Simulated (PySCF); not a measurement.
## Trend along group 14: MAt molecules

r²SCAN with double-zeta basis sets in PySCF, for the lowest determinant that a PBE0 search found; no spin–orbit coupling. De refers to high-spin ground-configuration atoms. A positive dipole means M(−)At(+).

```csv
M,basis,state (unpaired electrons),Re (Å),ωe (cm⁻¹),De (eV),μ (D)
C,def2-SVP,doublet (π ↑),2.163,576,2.68,2.03
Si,cc-pV(D+d)Z/cc-pVDZ-PP,doublet (π ↑),2.561,328,3.02,-0.25
Ge,def2-SVP,doublet (π ↑),2.628,216,2.96,-0.77
Sn,def2-SVP,doublet (π ↑),2.826,170,2.85,-1.87
Pb,def2-SVP,doublet (π ↑),2.912,139,2.78,-2.85
```

Problem. By what factor does the bond length vary along the series?

Solution. At r²SCAN it runs from 2.163 Å (AtC) to 2.912 Å (AtPb), a factor of 1.35.

The rows differ in basis set, which adds steps of its own.

Down a group bonds as a rule get longer and wavenumbers fall, partly through the reduced mass; this series shows no clear exception.

Spin–orbit coupling is left out, which matters for elements this heavy, above all for dissociation energies. States were picked by a PBE0 search and need not be the measured ground states.
